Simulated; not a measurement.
Charge is removed step by step from the 1s level of the californium ion Cf41+, starting from [Kr] 4d10 4f11. Calculated with a radial shooting solver on a logarithmic mesh with Libxc functionals: scalar-relativistic Kohn-Sham, SCAN, spin-unpolarised, spherical densities, finite nucleus; meta-GGA in the generalised Kohn-Sham scheme; Fermi nuclear charge, rms radius 5.84 fm (estimated from 0.836 A^(1/3) + 0.57 fm).

removed (e) = 0: E - E(0) (eV) 0.000; eigenvalue (eV) -137192; E minus straight line (eV) 0.000
removed (e) = 0.1: E - E(0) (eV) 13707.7; eigenvalue (eV) -137367; E minus straight line (eV) -78.774
removed (e) = 0.2: E - E(0) (eV) 27433; eigenvalue (eV) -137542; E minus straight line (eV) -139.829
removed (e) = 0.3: E - E(0) (eV) 41176; eigenvalue (eV) -137715; E minus straight line (eV) -183.212
removed (e) = 0.4: E - E(0) (eV) 54937; eigenvalue (eV) -137888; E minus straight line (eV) -208.989
removed (e) = 0.5: E - E(0) (eV) 68715; eigenvalue (eV) -138059; E minus straight line (eV) -217.242
removed (e) = 0.6: E - E(0) (eV) 82510; eigenvalue (eV) -138230; E minus straight line (eV) -208.077
removed (e) = 0.7: E - E(0) (eV) 96323; eigenvalue (eV) -138398; E minus straight line (eV) -181.617
removed (e) = 0.8: E - E(0) (eV) 110153; eigenvalue (eV) -138566; E minus straight line (eV) -138.006
removed (e) = 0.9: E - E(0) (eV) 124000; eigenvalue (eV) -138731; E minus straight line (eV) -77.407
removed (e) = 1: E - E(0) (eV) 137864; eigenvalue (eV) -138894; E minus straight line (eV) 0.000

Removing the whole electron costs 137864 eV by Delta-SCF, against 137192 eV from minus the eigenvalue at the starting occupation. Slater's transition state (half an electron removed) gives 138059 eV. Integrating minus the eigenvalue over the occupation (Janak's theorem) gives 138054 eV. In this scalar-relativistic scheme the density is built from large components alone, so the theorem holds only approximately. The mean slope of the eigenvalue, de/dn, is 1700 eV per electron.

Cost: 11 timed runs behind this took 0.11 to 0.12 s of wall time each (median 0.11 s), on one thread (processor not recorded).
